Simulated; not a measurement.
Reactions of `[GeH3][SiH]1CO1`.

Gas-phase electronic energies from the program, PBE0-D4/def2-TZVP geometries. CCSD(T)/CBS adds triple-zeta CCSD(T) − MP2 to the extrapolated MP2 energy (def2 sets, frozen cores). This one scheme is used for every species. Functionals use def2-TZVPP. def2 core potentials past Kr. For Ge, I outer-core shells are correlated without core-valence functions, which leaves a few kJ/mol of doubt a bond. Scalar relativity is left out up to krypton. One conformer a species, not always the lowest.

| reaction | CCSD(T)/CBS(def2) (kcal/mol) |
| --- | --- |
| `[GeH3][SiH]1CO1` + `[SiH3]N[SiH2]S` → `[SiH3]N[SiH]1CO1` + `S[SiH2][GeH3]` | ? |
| `[GeH3][SiH]1CO1` + `N[SiH3]` → `[SiH3]N[SiH]1CO1` + GeH₄ | -15.7 |
| `[GeH3][SiH]1CO1` + `C=C(C)[SiH3]` → `C=[C]([SiH3])[GeH3]` + `C[SiH]1CO1` | -4.4 |
| `[GeH3][SiH]1CO1` + `C[SiH](C)C` → `C[SiH](C)[GeH3]` + `C[SiH]1CO1` | ? |
| `[GeH3][SiH]1CO1` + `[SiH3]S` → `[SiH3]S[SiH]1CO1` + GeH₄ | -13.3 |
| `[GeH3][SiH]1CO1` + `CS[SiH2]I` → `I[SiH]1CO1` + `CS[SiH2][GeH3]` | 0.7 |
| `[GeH3][SiH]1CO1` → `[SiH3][CH]1[O][GeH2]1` | 18.5 |
| `[GeH3][SiH]1CO1` + `C[SiH]1CN1` → `[GeH3][SiH]1CN1` + `C[SiH]1CO1` | -1.9 |
| `[GeH3][SiH]1CO1` + `CN([SiH2]Cl)[SiH](O)F` → `C[N]([GeH3])[SiH](O)F` + `Cl[SiH2][SiH]1CO1` | 18.3 |
| `[GeH3][SiH]1CO1` + `C[SiH3]` → `[SiH3]C[SiH]1CO1` + GeH₄ | ? |

(1) Fill in the missing values. (Estimate.)

Largest T1 diagnostic: 0.014, for `[SiH3][CH]1[O][GeH2]1`.

Answers

(1) The program gave: `[GeH3][SiH]1CO1` + `[SiH3]N[SiH2]S` → `[SiH3]N[SiH]1CO1` + `S[SiH2][GeH3]`: -3.2 kcal/mol; `[GeH3][SiH]1CO1` + `C[SiH](C)C` → `C[SiH](C)[GeH3]` + `C[SiH]1CO1`: -1.6 kcal/mol; `[GeH3][SiH]1CO1` + `C[SiH3]` → `[SiH3]C[SiH]1CO1` + GeH₄: +1.1 kcal/mol.

Wall-clock times of runs on species here (5 to 14 atoms): PBE0-D4/def2-TZVPP single point (24 runs), 0.6 to 12 s each on 2 to 4 threads, plus one NVIDIA H100 GPU for 3 of the runs; PBE0-D4/def2-TZVP vibrational analysis (12 runs), 15 s to 4.4 min each on 2 to 4 threads. They ran on various AMD EPYC, Arm Neoverse and Intel Xeon processors (where recorded). Some hosts and some GPUs were shared with other jobs. The program was a development build.
